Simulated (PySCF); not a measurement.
Job file and geometry (Å, from GFN2-xTB) of an NMR shielding run on SMILES C1CC1[C@H]1C[O][GeH2][O]1, C5H10GeO2, GIAO PBE0/pcSseg-1 NMR shielding, non-relativistic, gas phase in PySCF; density fitting, a coarse starting grid and PySCF grid level 2 are the driver's defaults:

```
$ OMP_NUM_THREADS=1 python probes_run.py task.json out

{"job": {"kind": "nmr", "xc": "PBE0", "basis": "pcSseg-1"}, "charge": 0, "multiplicity": 1}
C     -2.171924     0.705142    -1.015687
C     -2.248570    -0.448390    -0.065044
C     -0.997589    -0.213039    -0.857008
C      0.247535     0.268854    -0.158945
C      1.019702    -0.894114     0.501107
O      2.398378    -0.592273     0.528254
Ge     2.805744     0.558882    -0.757969
O      1.107897     0.890751    -1.104106
H     -2.738929     0.655863    -1.932232
H     -2.094628     1.700369    -0.606232
H     -2.223647    -0.241699     0.993963
H     -2.867799    -1.292120    -0.327508
H     -0.780521    -0.888437    -1.675694
H     -0.017286     1.007331     0.607939
H      0.685061    -1.051956     1.528379
H      0.851753    -1.811998    -0.072344
H      3.567745     1.705756    -0.153272
H      3.448317    -0.052606    -1.974776
```

Question: What does the program print?

Answer: 
```
coarse grid: 68400 points
cycle   1  E = -2422.8620446001  dE =  6.607e-01  |g| = 1.283e+00  |ddm| = 3.925e+00
cycle   2  E = -2422.5292317767  dE =  3.328e-01  |g| = 1.851e+00  |ddm| = 2.156e+00
cycle   3  E = -2423.0649473744  dE = -5.357e-01  |g| = 2.197e-01  |ddm| = 1.558e+00
cycle   4  E = -2423.0724817570  dE = -7.534e-03  |g| = 7.743e-02  |ddm| = 1.913e-01
cycle   5  E = -2423.0732871647  dE = -8.054e-04  |g| = 1.199e-02  |ddm| = 6.712e-02
cycle   6  E = -2423.0733086884  dE = -2.152e-05  |g| = 6.452e-03  |ddm| = 1.407e-02
cycle   7  E = -2423.0733157191  dE = -7.031e-06  |g| = 1.153e-03  |ddm| = 5.157e-03
final grid: 145216 points
cycle   8  E = -2423.0733511479  dE =  2.718e-07  |g| = 1.847e-03  |ddm| = 3.586e-03
cycle   9  E = -2423.0733498919  dE =  1.256e-06  |g| = 3.213e-03  |ddm| = 3.807e-03
cycle  10  E = -2423.0733517829  dE = -1.891e-06  |g| = 1.774e-04  |ddm| = 2.429e-03
cycle  11  E = -2423.0733517900  dE = -7.025e-09  |g| = 2.653e-05  |ddm| = 1.708e-04
cycle  12  E = -2423.0733517901  dE = -1.273e-10  |g| = 8.129e-06  |ddm| = 2.517e-05
converged SCF energy = -2423.0733517901

GIAO shielding tensors (ppm)
atom      isotropic    diamagn.    paramagn.     s11        s22        s33       span
  0 C      181.268     254.087     -72.819    149.552    177.026    217.227     67.675
  1 C      184.685     253.248     -68.563    158.549    180.489    215.018     56.470
  2 C      168.477     246.860     -78.382    140.516    147.466    217.450     76.934
  3 C      100.742     243.599    -142.857     71.916     94.152    136.159     64.243
  4 C      112.198     247.336    -135.138     78.814    103.468    154.311     75.496
  5 O      301.371     400.804     -99.434    240.445    284.012    379.655    139.210
  6 Ge    1262.618    2756.792   -1494.174   1209.858   1212.403   1365.592    155.734
  7 O      279.257     402.520    -123.263    229.290    272.293    336.188    106.898
  8 H       31.115      30.269       0.846     25.460     26.404     41.481     16.021
  9 H       31.354      31.566      -0.212     25.818     28.379     39.865     14.047
 10 H       31.724      31.969      -0.246     25.938     29.078     40.155     14.217
 11 H       31.320      30.439       0.881     25.808     26.428     41.724     15.917
 12 H       31.057      32.304      -1.247     24.441     29.861     38.867     14.426
 13 H       28.649      32.874      -4.225     24.683     28.497     32.768      8.084
 14 H       27.386      31.018      -3.632     22.050     28.205     31.904      9.854
 15 H       28.043      31.858      -3.815     21.955     28.583     33.590     11.635
 16 H       26.041      28.120      -2.079     19.604     19.732     38.788     19.184
 17 H       25.994      28.189      -2.194     19.276     20.279     38.429     19.153
```

Relativistic effects, spin–orbit coupling among them, are left out; they matter for Ge and for the light atoms bonded to it.

Size and cost of the density-fitted run: 210 basis functions, 88 s wall time on 1 thread of an Arm Neoverse N1, shared host; peak memory 1 GiB.
